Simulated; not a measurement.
Reactions of CH₆N₂OSSi (`N=C(S)N[SiH2]O`).

Calculated with an electronic-structure code (gas phase, PBE0-D4/def2-TZVP geometries, no zero-point term in ΔE). CBS: MP2 limit from def2 TZ/QZ plus the TZ coupled-cluster correction, frozen cores. This one scheme is used for every species. DFT in def2-TZVPP. For As, Ge outer-core shells are correlated without core-valence functions, which leaves a few kJ/mol of doubt a bond. Scalar relativity is left out up to krypton. Each species was taken in one conformer, which may not be the lowest.

```json
{"reaction": "`N=C(S)N[SiH2]O` + `N[SiH](O)F` → `O[SiH2]N[SiH](O)F` + `N=C(N)S`", "CCSD(T)/CBS(def2) (kcal/mol)": "-3.5"}
{"reaction": "`N=C(S)N[SiH2]O` + `OBF` → `O[SiH2]OBF` + `N=C(N)S`", "CCSD(T)/CBS(def2) (kcal/mol)": "?"}
{"reaction": "`N=C(S)N[SiH2]O` + `[CH3][ZnH]` → `O[SiH2][CH2][ZnH]` + `N=C(N)S`", "CCSD(T)/CBS(def2) (kcal/mol)": "?"}
{"reaction": "`N=C(S)N[SiH2]O` + `C=C[SiH3]` → `C=C[SiH2][SiH2]O` + `N=C(N)S`", "CCSD(T)/CBS(def2) (kcal/mol)": "16.3"}
{"reaction": "`N=C(S)N[SiH2]O` + `[AsH3]` → `O[SiH2][AsH2]` + `N=C(N)S`", "CCSD(T)/CBS(def2) (kcal/mol)": "8.0"}
{"reaction": "`N=C(S)N[SiH2]O` + `C[NH][GeH3]` → `C[N]([GeH3])[SiH2]O` + `N=C(N)S`", "CCSD(T)/CBS(def2) (kcal/mol)": "-4.6"}
```

Q: Fill in the missing values. (An estimate is asked.)

A: The calculation gave: `N=C(S)N[SiH2]O` + `OBF` → `O[SiH2]OBF` + `N=C(N)S`: -11.3 kcal/mol; `N=C(S)N[SiH2]O` + `[CH3][ZnH]` → `O[SiH2][CH2][ZnH]` + `N=C(N)S`: +7.9 kcal/mol.

Largest T1 diagnostic: 0.014, for `[CH3][ZnH]`.

Wall times of runs on species here (4 to 14 atoms): PBE0-D4/def2-TZVPP single point (14 runs), 0.35 to 14 s each on 2 to 4 threads, plus one NVIDIA H100 GPU for 3 of the runs; PBE0-D4/def2-TZVP vibrational analysis (9 runs), 4.7 s to 2.8 min each on 2 to 4 threads. They ran on various AMD EPYC, Arm Neoverse and Intel Xeon processors (where recorded). Some hosts and some GPUs were shared, so the times are rough. The program was a development build.
